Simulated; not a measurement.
The curium ion Cm+, [Rn] 5f7 7s2. Calculated with a radial shooting solver on a logarithmic mesh with Libxc functionals: non-relativistic Kohn-Sham, exchange-only PBE, spin-polarised, spherical densities, point nucleus. Every spin shell is full or empty, so the densities are truly spherical. Functionals are evaluated on that one density, not self-consistently. Rank these exchange functionals by their error against the exact value of the orbitals, and give that value: LDA, PBEsol, RPBE, PW91, OPTX, WC, EV93, APBE, TPSS, revTPSS, SCAN, Tao-Mo.

Answer. Exact: -462.135 hartree. From best to worst, with 100 (|E| - |E exact|)/|E exact| (equal figures are ties): SCAN +0.01, PW91 +0.04, APBE +0.21, RPBE -0.23, TPSS -0.47, EV93 -0.55, WC -0.57, Tao-Mo -0.83, revTPSS -0.89, PBEsol -1.67, OPTX +2.10, LDA -3.50.

Timing: the run behind this needed 0.37 s on one thread (processor not recorded).
